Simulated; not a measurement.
Species: the mendelevium ion Md+. Configuration: [Xe] 4f14 5d10 5f13.25 6s1.75 6p6 7s1 (fractional occupations, a model configuration).

Method: Dirac Kohn-Sham, PBEsol, spin-unpolarised, spherical densities, finite nucleus; open shells fill j = l - 1/2 first; Fermi nuclear charge, rms radius 5.89 fm (estimated from 0.836 A^(1/3) + 0.57 fm); computed with a radial shooting solver on a logarithmic mesh with Libxc functionals.

Energy parts (eV):
| part | energy |
|---|---|
| total | -974224.26 |
| kinetic | 1262719.42 |
| electron-nucleus | -2579721.44 |
| Hartree | 358110.64 |
| exchange-correlation | -15332.88 |

Orbitals (lengths in bohr, moments of r in powers of bohr; <r^-3> diverges for s and p1/2):
orbital	occ.	eigenvalue (eV)	<r^2>	<r^-3>
1s1/2	2	-145725.9	0.0001991	-
2s1/2	2	-28238.30	0.002883	-
2p1/2	2	-27367.85	0.001935	-
2p3/2	4	-21212.67	0.003089	49870
3s1/2	2	-7335.648	0.01875	-
3p1/2	2	-6926.241	0.01663	-
3p3/2	4	-5473.845	0.02265	12890
3d3/2	4	-4828.451	0.01678	2317
3d5/2	6	-4551.488	0.01835	1678
4s1/2	2	-1968.050	0.08534	-
4p1/2	2	-1776.004	0.08397	-
4p3/2	4	-1379.891	0.1095	3582
4d3/2	4	-1076.567	0.1063	616.7
4d5/2	6	-1006.642	0.1140	432.9
4f5/2	6	-606.7505	0.1025	112.8
4f7/2	8	-587.2085	0.1060	104.2
5s1/2	2	-457.5705	0.3469	-
5p1/2	2	-377.4525	0.3684	-
5p3/2	4	-273.8079	0.4816	930.1
5d3/2	4	-156.5613	0.5801	137.6
5d5/2	6	-141.3090	0.6268	94.49
6s1/2	1.75	-68.3212	1.703	-
6p1/2	2	-44.4928	2.133	-
6p3/2	4	-28.9435	3.149	126.5
5f5/2	6	-13.2773	1.419	13.06
5f7/2	7.25	-11.1439	1.562	11.53
7s1/2	1	-9.6760	13.31	-
6d3/2	0	-6.5852	9.955	6.122
7p1/2	0	-6.0118	21.15	-
6d5/2	0	-5.9546	11.60	3.714
7p3/2	0	-4.8294	29.35	10.42

The highest occupied level is 7s1/2 at -9.676 eV. The density falls to 0.001 e/bohr^3 at r = 4.33 bohr. Summed over all electrons, <r^2> = 66.14 bohr^2, which gives a Langevin (diamagnetic) susceptibility term of -52.4 x 10^-6 cm^3/mol.

Run time: the calculation behind this took 0.25 s of wall time on one thread (processor not recorded).
